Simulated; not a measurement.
Results of a calculation; reference values are marked as such.
Species: U3+. Configuration: [Rn] 5f0.5 6d2 7s0.5 (fractional occupations, a model configuration).

Level of theory: scalar-relativistic Kohn-Sham, PBE, spin-polarised, spherical densities, finite nucleus; open shells are filled with parallel spins first (spin-orbit coupling, left out, can overturn this in heavy ions); Fermi nuclear charge, rms radius 5.8571 fm (a radial shooting solver on a logarithmic mesh with Libxc functionals).

Energy parts (eV):
total: -760815.98
kinetic: 893499.19
electron-nucleus: -1921508.82
Hartree: 279990.09
exchange-correlation: -12796.44

Orbitals (lengths in bohr, moments of r in powers of bohr):
| orbital | occ. | eigenvalue (eV) | <r^2> | <r> | <r^4> |
|---|---|---|---|---|---|
| 1s up | 1 | -115956.1 | 0.0002620 | 0.01366 | 1.961e-07 |
| 1s down | 1 | -115956.1 | 0.0002620 | 0.01366 | 1.961e-07 |
| 2s up | 1 | -21714.36 | 0.003913 | 0.05733 | 0.00002685 |
| 2s down | 1 | -21714.30 | 0.003913 | 0.05733 | 0.00002685 |
| 2p up | 3 | -18060.75 | 0.003497 | 0.05340 | 0.00002441 |
| 2p down | 3 | -18060.70 | 0.003497 | 0.05340 | 0.00002441 |
| 3s up | 1 | -5511.769 | 0.02506 | 0.1479 | 0.0009470 |
| 3s down | 1 | -5511.692 | 0.02506 | 0.1479 | 0.0009469 |
| 3p up | 3 | -4496.807 | 0.02685 | 0.1521 | 0.001128 |
| 3p down | 3 | -4496.726 | 0.02685 | 0.1521 | 0.001128 |
| 3d up | 5 | -3612.692 | 0.02237 | 0.1384 | 0.0008713 |
| 3d down | 5 | -3612.608 | 0.02236 | 0.1383 | 0.0008713 |
| 4s up | 1 | -1432.706 | 0.1157 | 0.3203 | 0.01915 |
| 4s down | 1 | -1432.623 | 0.1157 | 0.3203 | 0.01915 |
| 4p up | 3 | -1100.874 | 0.1350 | 0.3449 | 0.02657 |
| 4p down | 3 | -1100.799 | 0.1350 | 0.3449 | 0.02657 |
| 4d up | 5 | -765.8141 | 0.1474 | 0.3580 | 0.03343 |
| 4d down | 5 | -765.7276 | 0.1474 | 0.3580 | 0.03342 |
| 4f up | 7 | -410.7948 | 0.1471 | 0.3545 | 0.03863 |
| 4f down | 7 | -410.6850 | 0.1471 | 0.3544 | 0.03861 |
| 5s up | 1 | -347.3066 | 0.4959 | 0.6663 | 0.3439 |
| 5s down | 1 | -346.9672 | 0.4957 | 0.6662 | 0.3436 |
| 5p up | 3 | -244.4137 | 0.6282 | 0.7486 | 0.5616 |
| 5p down | 3 | -244.0226 | 0.6279 | 0.7484 | 0.5607 |
| 5d up | 5 | -135.3519 | 0.8660 | 0.8741 | 1.123 |
| 5d down | 5 | -134.8974 | 0.8642 | 0.8733 | 1.117 |
| 6s up | 1 | -79.7778 | 2.271 | 1.428 | 7.259 |
| 6s down | 1 | -78.8103 | 2.245 | 1.420 | 7.084 |
| 6p up | 3 | -53.1645 | 3.262 | 1.709 | 15.25 |
| 6p down | 3 | -51.7973 | 3.215 | 1.696 | 14.83 |
| 5f up | 0.5 | -36.2506 | 1.945 | 1.281 | 6.934 |
| 5f down | 0 | -35.4258 | 1.894 | 1.266 | 6.521 |
| 6d up | 2 | -27.2000 | 6.134 | 2.334 | 56.40 |
| 6d down | 0 | -25.4202 | 6.135 | 2.332 | 56.74 |
| 7s up | 0.5 | -25.0189 | 10.54 | 3.082 | 153.7 |
| 7s down | 0 | -23.3665 | 10.61 | 3.095 | 155.7 |

The highest occupied level is 7s up at -25.019 eV. The configuration is held as typed, so some empty levels lie below it. Spin moment in Bohr magnetons: 3.

The calculation behind this needed 0.35 s of wall time on one thread (processor not recorded).
